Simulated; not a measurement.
Values are calculated unless marked as measured or tabulated.
The curium ion Cm57+, 39 electrons, occupied as [Kr] 4d3 (the NIST ground configuration). Level of theory: scalar-relativistic Kohn-Sham, PBE, spin-polarised, spherical densities, finite nucleus; open shells are filled with parallel spins first (spin-orbit coupling, left out, can overturn this in heavy ions); Fermi nuclear charge, rms radius 5.8153 fm (a radial shooting solver on a logarithmic mesh with Libxc functionals).

Radial electron density D(r) = 4 pi r^2 rho(r):

```
   r/bohr * D(r) (the largest magnitude, 187, reaches the edge; | marks zero)
 0.001624 |             *
 0.002081 |                  *
 0.002666 |                       *
 0.003444 |                             *
 0.004413 |                                  *
 0.005701 |                                      *
 0.007306 |                                        *
 0.009437 |                                        *
  0.01209 |                                     *
  0.01562 |                                   *
  0.02002 |                                     *
  0.02586 |                                            *
  0.03314 |                                                    *
   0.0428 |                                                      *
  0.05485 |                                               *
  0.07029 |                                         *
   0.0908 |                                              *
   0.1164 |                                                 *
   0.1503 |                                    *
   0.1926 |                    *
   0.2488 |                 *
   0.3188 |              *
   0.4118 |    *
   0.5278 |*
   0.6817 *
   0.8736 *
```

D(r) has 4 maxima, at r = 0.00785, 0.0392, 0.110, 0.249 bohr, and minima at 0.0161, 0.0714, 0.235 bohr, inside which lie 1.83, 10.79, 29.93 electrons.

Run time: the calculation behind this needed 0.18 s (wall time) on one thread (processor not recorded).
